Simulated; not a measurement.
Start from `[SiH3][Si]1(Cl)CN1` and change one atom or group to get `Cl[SiH]1CN1`.

PBE0-D4/def2-TZVP geometries, multiplicity 1.

| property | `[SiH3][Si]1(Cl)CN1` |
| --- | --- |
| HOMO energy (B3LYP/def2-TZVPP) / eV | -6.67 |
| LUMO energy (PBE0/def2-TZVPP) / eV | -0.60 |
| LUMO energy (B3LYP/def2-TZVPP) / eV | -0.77 |
| size of the dipole moment (ωB97M-V/def2-TZVPP) / D | 0.38 |
| HOMO energy (PBE/def2-TZVPP) / eV | -5.65 |
| HOMO energy (PBE0/def2-TZVPP) / eV | -6.91 |

Give the same properties after the change, and the shifts. (An estimate is asked.)

The program gave:
| property | `Cl[SiH]1CN1` | shift |
| --- | --- | --- |
| HOMO energy (B3LYP/def2-TZVPP) / eV | -6.83 | -0.16 |
| LUMO energy (PBE0/def2-TZVPP) / eV | 0.08 | 0.68 |
| LUMO energy (B3LYP/def2-TZVPP) / eV | -0.14 | 0.63 |
| size of the dipole moment (ωB97M-V/def2-TZVPP) / D | 0.45 | 0.07 |
| HOMO energy (PBE/def2-TZVPP) / eV | -5.77 | -0.12 |
| HOMO energy (PBE0/def2-TZVPP) / eV | -7.07 | -0.16 |

With PBE0 the HOMO falls by 0.16 eV and the LUMO rises by 0.68 eV, so the gap widens by about 0.84 eV. PBE moves the HOMO by -0.12 eV and ωB97M-V by -0.23 eV. Dipoles are sizes alone; their direction can turn.

B3LYP here is the variant with VWN-RPA as its local correlation; programs differ in this.

Positive LUMOs are unbound, so they and the gaps depend on the basis.

Wall-clock times of runs on species here (8 to 11 atoms): PBE0-D4/def2-TZVPP single point (2 runs), 2.9 to 3.6 s each on 2 to 4 threads; B97M-V/def2-TZVPP single point, 8 s on 2 threads; PBE0-D4/def2-TZVP relaxation (2 runs), 34 to 37 s each on 2 to 4 threads; PBE0-D4/def2-TZVP vibrational analysis, 2.3 min on 2 threads. They ran on Intel Xeon Platinum 8259CL or Intel Xeon Platinum 8488C. The hosts were shared, and the program was a development build.
